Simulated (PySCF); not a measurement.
PySCF job for C₄H₇ClSi, SMILES ClC1=C[C@H](C1)[SiH3], ωB97X/def2-TZVP. The structure is a stationary point at B3LYP-D3(BJ)/def2-SVP. The structure was generated by enumeration; whether it is a known compound was not checked.

```python
import numpy as np
from pyscf import gto, scf, dft, lo
from pyscf.data import radii
from pyscf.prop.polarizability import rks as pol

mol = gto.M(
    atom='''
    Si   -2.53415755   -0.04148120    0.33437296
    C    -0.76842050    0.18207037    0.98584718
    C     0.14711866    1.08833080    0.16830621
    C     0.98127244    0.08060951   -0.13537952
    Cl    2.40904078   -0.04055181   -1.09424944
    C     0.24168780   -0.98185554    0.63671465
    H    -3.25516037   -1.07874121    1.13132037
    H    -2.47929176   -0.47125556   -1.09348852
    H    -3.28776265    1.24372414    0.42931902
    H    -0.79138537    0.41873346    2.06494400
    H     0.11372629    2.14925145   -0.08242030
    H     0.77756635   -1.39540099    1.50537278
    H    -0.16313073   -1.81112432    0.03304063
    ''',
    basis='def2-TZVP',
    charge=0,
    spin=0,
    max_memory=1600,
    verbose=4,
)
mf = dft.RKS(mol, xc='wb97x').density_fit(auxbasis='def2-universal-jkfit')
mf.grids.level = 3
mf.conv_tol = 1e-10
mf.max_cycle = 100
mf.kernel()
mf.analyze()

# [left out here: the lines that compute and print the populations, bond orders and multipoles]
```

Log of the run:

```
PySCF version 2.14.0

[INPUT] verbose = 4
[INPUT] num. atoms = 13
[INPUT] num. electrons = 62
[INPUT] charge = 0
[INPUT] spin (= nelec alpha-beta = 2S) = 0
[INPUT] symmetry False subgroup None
[INPUT] Mole.unit = angstrom
[INPUT] Symbol           X                Y                Z      unit          X                Y                Z       unit  Magmom
[INPUT]  1 Si    -2.534157550000  -0.041481200000   0.334372960000 AA   -4.788863725999  -0.078388107318   0.631873317860 Bohr   0.0
[INPUT]  2 C     -0.768420500000   0.182070370000   0.985847180000 AA   -1.452104293501   0.344063134698   1.862981170875 Bohr   0.0
[INPUT]  3 C      0.147118660000   1.088330800000   0.168306210000 AA    0.278013975213   2.056647144929   0.318052641964 Bohr   0.0
[INPUT]  4 C      0.981272440000   0.080609510000  -0.135379520000 AA    1.854336165184   0.152329896935  -0.255830215675 Bohr   0.0
[INPUT]  5 Cl     2.409040780000  -0.040551810000  -1.094249440000 AA    4.552427297109  -0.076631814755  -2.067831753559 Bohr   0.0
[INPUT]  6 C      0.241687800000  -0.981855540000   0.636714650000 AA    0.456723749649  -1.855438064487   1.203216307998 Bohr   0.0
[INPUT]  7 H     -3.255160370000  -1.078741210000   1.131320370000 AA   -6.151361590838  -2.038525446182   2.137885658442 Bohr   0.0
[INPUT]  8 H     -2.479291760000  -0.471255560000  -1.093488520000 AA   -4.685182409291  -0.890543943079  -2.066393823156 Bohr   0.0
[INPUT]  9 H     -3.287762650000   1.243724140000   0.429319020000 AA   -6.212970971074   2.350297999110   0.811295367867 Bohr   0.0
[INPUT] 10 H     -0.791385370000   0.418733460000   2.064944000000 AA   -1.495501608288   0.791291558592   3.902178622564 Bohr   0.0
[INPUT] 11 H      0.113726290000   2.149251450000  -0.082420300000 AA    0.214911541263   4.061496613324  -0.155751794104 Bohr   0.0
[INPUT] 12 H      0.777566350000  -1.395400990000   1.505372780000 AA    1.469387445178  -2.636925705047   2.844742269575 Bohr   0.0
[INPUT] 13 H     -0.163130730000  -1.811124320000   0.033040630000 AA   -0.308272402200  -3.422528942339   0.062437741683 Bohr   0.0

nuclear repulsion = 324.155114657843
number of shells = 98
number of NR pGTOs = 366
number of NR cGTOs = 240
basis = def2-TZVP
ecp = {}


[settings echo left out]
init E= -907.102184999749
  HOMO = -0.250700009591977  LUMO = -0.00260760386216319  gap/eV = 6.75094
cycle= 1 E= -906.264371083959  delta_E= 0.838  |g|= 0.329  |ddm|=  2.8
  HOMO = -0.348069166309855  LUMO = 0.0524055995358594  gap/eV = 10.89747
cycle= 2 E= -906.285296598464  delta_E= -0.0209  |g|= 0.257  |ddm|= 0.62
  HOMO = -0.337835017587608  LUMO = 0.0749464132255139  gap/eV = 11.23235
cycle= 3 E= -906.298752383195  delta_E= -0.0135  |g|= 0.0622  |ddm|= 0.199
  HOMO = -0.341692788252555  LUMO = 0.0732410218417884  gap/eV = 11.29092
cycle= 4 E= -906.299862665184  delta_E= -0.00111  |g|= 0.0224  |ddm|= 0.0908
  HOMO = -0.341416356914802  LUMO = 0.0734553730100427  gap/eV = 11.28923
cycle= 5 E= -906.299995624761  delta_E= -0.000133  |g|= 0.0053  |ddm|= 0.0341
  HOMO = -0.34079596697693  LUMO = 0.0741644963124963  gap/eV = 11.29165
cycle= 6 E= -906.300006098952  delta_E= -1.05e-05  |g|= 0.00213  |ddm|= 0.0127
  HOMO = -0.341121547412552  LUMO = 0.0738636228022356  gap/eV = 11.29232
cycle= 7 E= -906.300007786388  delta_E= -1.69e-06  |g|= 0.000617  |ddm|= 0.00489
  HOMO = -0.341037726221685  LUMO = 0.073963550155945  gap/eV = 11.29276
cycle= 8 E= -906.300008001501  delta_E= -2.15e-07  |g|= 0.000167  |ddm|= 0.00221
  HOMO = -0.341052463864294  LUMO = 0.0739548874924835  gap/eV = 11.29293
cycle= 9 E= -906.300008014992  delta_E= -1.35e-08  |g|= 6.72e-05  |ddm|= 0.0005
  HOMO = -0.341051342131475  LUMO = 0.0739561365638671  gap/eV = 11.29293
cycle= 10 E= -906.300008016717  delta_E= -1.72e-09  |g|= 2.04e-05  |ddm|= 0.000122
  HOMO = -0.341050677450788  LUMO = 0.0739569519633444  gap/eV = 11.29293
cycle= 11 E= -906.300008016965  delta_E= -2.48e-10  |g|= 6.31e-06  |ddm|= 5.71e-05
  HOMO = -0.341051228539456  LUMO = 0.0739564659535316  gap/eV = 11.29293
cycle= 12 E= -906.300008016992  delta_E= -2.71e-11  |g|= 2.29e-06  |ddm|= 2.25e-05
  HOMO = -0.341050983067049  LUMO = 0.0739566979899733  gap/eV = 11.29293
Extra cycle  E= -906.300008016991  delta_E= 4.55e-13  |g|= 1.7e-06  |ddm|= 6.22e-06
converged SCF energy = -906.300008016991
**** SCF Summaries ****
Total Energy =                        -906.300008016991114
Nuclear Repulsion Energy =             324.155114657843399
One-electron Energy =                -1890.757606812293716
Two-electron Energy =                  660.302484137459373
Two-electron Coulomb Energy =          733.742788165615252
DFT Exchange-Correlation Energy =      -73.440304028155907
HOMO-LUMO gap [eV] =                    11.292934210507680
**** MO energy ****
MO #1   energy= -101.502707029056  occ= 2
MO #2   energy= -66.1107563554361  occ= 2
MO #3   energy= -10.3248813248967  occ= 2
MO #4   energy= -10.2851746956354  occ= 2
MO #5   energy= -10.279298647012   occ= 2
[...]
pop of  2 C 4py           0.00072
pop of  2 C 4pz           0.00036
pop of  2 C 3dxy          0.00174
pop of  2 C 3dyz          0.00162
pop of  2 C 3dz^2         0.00117
pop of  2 C 3dxz          0.00098
pop of  2 C 3dx2-y2       0.00141
pop of  2 C 4dxy          0.00012
pop of  2 C 4dyz          0.00011
pop of  2 C 4dz^2         0.00010
pop of  2 C 4dxz          0.00032
pop of  2 C 4dx2-y2       0.00040
pop of  2 C 4f-3          0.00070
pop of  2 C 4f-2          0.00035
pop of  2 C 4f-1          0.00046
pop of  2 C 4f+0          0.00029
pop of  2 C 4f+1          0.00015
pop of  2 C 4f+2          0.00033
pop of  2 C 4f+3          0.00020
pop of  3 C 1s            1.99992
pop of  3 C 2s            0.99604
pop of  3 C 3s            0.00412
pop of  3 C 4s            0.00056
pop of  3 C 5s            0.00007
pop of  3 C 2px           0.92594
pop of  3 C 2py           1.05953
pop of  3 C 2pz           0.98290
pop of  3 C 3px           0.00401
pop of  3 C 3py           0.00425
pop of  3 C 3pz           0.00350
pop of  3 C 4px           0.00105
pop of  3 C 4py           0.00042
pop of  3 C 4pz           0.00059
pop of  3 C 3dxy          0.00182
pop of  3 C 3dyz          0.00155
pop of  3 C 3dz^2         0.00161
pop of  3 C 3dxz          0.00378
pop of  3 C 3dx2-y2       0.00196
pop of  3 C 4dxy          0.00022
pop of  3 C 4dyz          0.00016
pop of  3 C 4dz^2         0.00017
pop of  3 C 4dxz          0.00015
pop of  3 C 4dx2-y2       0.00037
pop of  3 C 4f-3          0.00018
pop of  3 C 4f-2          0.00051
pop of  3 C 4f-1          0.00013
pop of  3 C 4f+0          0.00065
pop of  3 C 4f+1          0.00090
pop of  3 C 4f+2          0.00104
pop of  3 C 4f+3          0.00066
pop of  4 Cl 1s           1.99999
pop of  4 Cl 2s           1.99973
pop of  4 Cl 3s           1.85021
pop of  4 Cl 4s           0.00322
pop of  4 Cl 5s           0.00018
pop of  4 Cl 2px          1.99991
pop of  4 Cl 2py          1.99994
pop of  4 Cl 2pz          1.99992
pop of  4 Cl 3px          1.47511
pop of  4 Cl 3py          1.96217
pop of  4 Cl 3pz          1.72736
pop of  4 Cl 4px          0.00439
pop of  4 Cl 4py          0.00234
pop of  4 Cl 4pz          0.00285
pop of  4 Cl 5px          0.00032
pop of  4 Cl 5py          0.00010
pop of  4 Cl 5pz          0.00023
pop of  4 Cl 6px          0.00008
pop of  4 Cl 6py          0.00012
pop of  4 Cl 6pz          0.00006
pop of  4 Cl 3dxy         0.00134
pop of  4 Cl 3dyz         0.00080
pop of  4 Cl 3dz^2        0.00250
pop of  4 Cl 3dxz         0.00741
pop of  4 Cl 3dx2-y2      0.00486
pop of  4 Cl 4dxy         0.00025
pop of  4 Cl 4dyz         0.00010
pop of  4 Cl 4dz^2        0.00009
pop of  4 Cl 4dxz         0.00005
pop of  4 Cl 4dx2-y2      0.00004
pop of  4 Cl 4f-3         0.00011
pop of  4 Cl 4f-2         0.00013
pop of  4 Cl 4f-1         0.00001
pop of  4 Cl 4f+0         0.00012
pop of  4 Cl 4f+1         0.00026
pop of  4 Cl 4f+2         0.00036
pop of  4 Cl 4f+3         0.00018
pop of  5 C 1s            1.99991
pop of  5 C 2s            1.01342
pop of  5 C 3s            0.00210
pop of  5 C 4s            0.00071
pop of  5 C 5s            0.00004
pop of  5 C 2px           1.03475
pop of  5 C 2py           1.03308
pop of  5 C 2pz           1.09134
pop of  5 C 3px           0.00244
pop of  5 C 3py           0.00345
pop of  5 C 3pz           0.00216
pop of  5 C 4px           0.00041
pop of  5 C 4py           0.00030
pop of  5 C 4pz           0.00037
pop of  5 C 3dxy          0.00158
pop of  5 C 3dyz          0.00142
pop of  5 C 3dz^2         0.00125
pop of  5 C 3dxz          0.00157
pop of  5 C 3dx2-y2       0.00077
pop of  5 C 4dxy          0.00019
pop of  5 C 4dyz          0.00029
pop of  5 C 4dz^2         0.00007
pop of  5 C 4dxz          0.00035
pop of  5 C 4dx2-y2       0.00023
pop of  5 C 4f-3          0.00012
pop of  5 C 4f-2          0.00088
pop of  5 C 4f-1          0.00022
pop of  5 C 4f+0          0.00014
pop of  5 C 4f+1          0.00023
pop of  5 C 4f+2          0.00020
pop of  5 C 4f+3          0.00016
pop of  6 H 1s            1.09567
pop of  6 H 2s            0.00247
pop of  6 H 3s            0.00059
pop of  6 H 2px           0.00096
pop of  6 H 2py           0.00202
pop of  6 H 2pz           0.00122
pop of  7 H 1s            1.09409
pop of  7 H 2s            0.00237
pop of  7 H 3s            0.00056
pop of  7 H 2px           0.00005
pop of  7 H 2py           0.00036
pop of  7 H 2pz           0.00380
pop of  8 H 1s            1.09464
pop of  8 H 2s            0.00247
pop of  8 H 3s            0.00055
pop of  8 H 2px           0.00105
pop of  8 H 2py           0.00309
pop of  8 H 2pz           0.00005
pop of  9 H 1s            0.87871
pop of  9 H 2s            0.00388
pop of  9 H 3s            0.00221
pop of  9 H 2px           0.00010
pop of  9 H 2py           0.00017
pop of  9 H 2pz           0.00075
pop of  10 H 1s           0.86440
pop of  10 H 2s           0.00537
pop of  10 H 3s           0.00279
pop of  10 H 2px          0.00006
pop of  10 H 2py          0.00088
pop of  10 H 2pz          0.00014
pop of  11 H 1s           0.87252
pop of  11 H 2s           0.00432
pop of  11 H 3s           0.00235
pop of  11 H 2px          0.00031
pop of  11 H 2py          0.00018
pop of  11 H 2pz          0.00052
pop of  12 H 1s           0.88039
pop of  12 H 2s           0.00400
pop of  12 H 3s           0.00227
pop of  12 H 2px          0.00015
pop of  12 H 2py          0.00057
pop of  12 H 2pz          0.00032
 [note: PySCF takes these on meta-Lowdin orbitals]
 ** Mulliken atomic charges  **
charge of    0Si =      0.50884
charge of    1C =     -0.29226
charge of    2C =     -0.14350
charge of    3C =      0.00124
charge of    4Cl =     -0.04684
charge of    5C =     -0.19413
charge of    6H =     -0.10293
charge of    7H =     -0.10123
charge of    8H =     -0.10185
charge of    9H =      0.11418
charge of   10H =      0.12636
charge of   11H =      0.11980
charge of   12H =      0.11229
Dipole moment(X, Y, Z, Debye): -0.76202,  0.03714,  1.15410
Mulliken charges [ 0.2084 -0.1188 -0.193  -0.0503 -0.0608 -0.1866 -0.0385 -0.0356 -0.0392
  0.1131  0.152   0.1224  0.127 ] spin [0. 0. 0. 0. 0. 0. 0. 0. 0. 0. 0. 0. 0.]
lowdin charges [ 0.2925 -0.3224 -0.1315 -0.4766  0.3857 -0.1928 -0.0391 -0.0341 -0.0388
  0.149   0.1334  0.1379  0.1367] spin [0. 0. 0. 0. 0. 0. 0. 0. 0. 0. 0. 0. 0.]
meta_lowdin charges [ 0.5088 -0.2923 -0.1435  0.0012 -0.0468 -0.1941 -0.1029 -0.1012 -0.1019
  0.1142  0.1264  0.1198  0.1123] spin [0. 0. 0. 0. 0. 0. 0. 0. 0. 0. 0. 0. 0.]
IAO charges [ 0.6541 -0.3757 -0.1699 -0.02   -0.0256 -0.25   -0.1344 -0.1325 -0.1326
  0.1424  0.1553  0.1489  0.1401] spin [0. 0. 0. 0. 0. 0. 0. 0. 0. 0. 0. 0. 0.]
bond order Si1-C2: Mayer 0.925, Wiberg (Lowdin) 1.094
bond order Si1-C3: Mayer 0.044, Wiberg (Lowdin) 0.143
bond order C2-C3: Mayer 0.993, Wiberg (Lowdin) 1.142
bond order C2-C4: Mayer -0.012, Wiberg (Lowdin) 0.401
bond order C3-C4: Mayer 1.771, Wiberg (Lowdin) 1.919
bond order C3-Cl5: Mayer 0.041, Wiberg (Lowdin) 0.172
bond order C4-Cl5: Mayer 1.154, Wiberg (Lowdin) 1.745
bond order Si1-C6: Mayer 0.058, Wiberg (Lowdin) 0.138
bond order C2-C6: Mayer 1.007, Wiberg (Lowdin) 1.073
bond order C3-C6: Mayer -0.027, Wiberg (Lowdin) 0.371
bond order C4-C6: Mayer 1.030, Wiberg (Lowdin) 1.180
bond order Si1-H7: Mayer 0.964, Wiberg (Lowdin) 0.954
bond order Si1-H8: Mayer 0.954, Wiberg (Lowdin) 0.950
bond order Si1-H9: Mayer 0.967, Wiberg (Lowdin) 0.954
bond order C2-H10: Mayer 0.927, Wiberg (Lowdin) 0.816
bond order C3-H11: Mayer 0.954, Wiberg (Lowdin) 0.872
bond order C6-H12: Mayer 0.941, Wiberg (Lowdin) 0.863
bond order C6-H13: Mayer 0.962, Wiberg (Lowdin) 0.861
dipole / D [-0.762   0.0371  1.1541] traceless quadrupole (Buckingham) / D A [[-5.4592 -0.7974  1.0847]
 [-0.7974  4.1408 -0.4948]
 [ 1.0847 -0.4948  1.3184]]
ESP charges [ 0.1261  0.1247 -0.3442  0.1356 -0.0926 -0.4283 -0.0584 -0.0316 -0.047
  0.0712  0.2021  0.1685  0.1741]
Isotropic polarizability 84.140420152
Polarizability anisotropy 29.7929297519
```

Self-consistency was reached.

Cost: roughly 2.2 core-minutes.
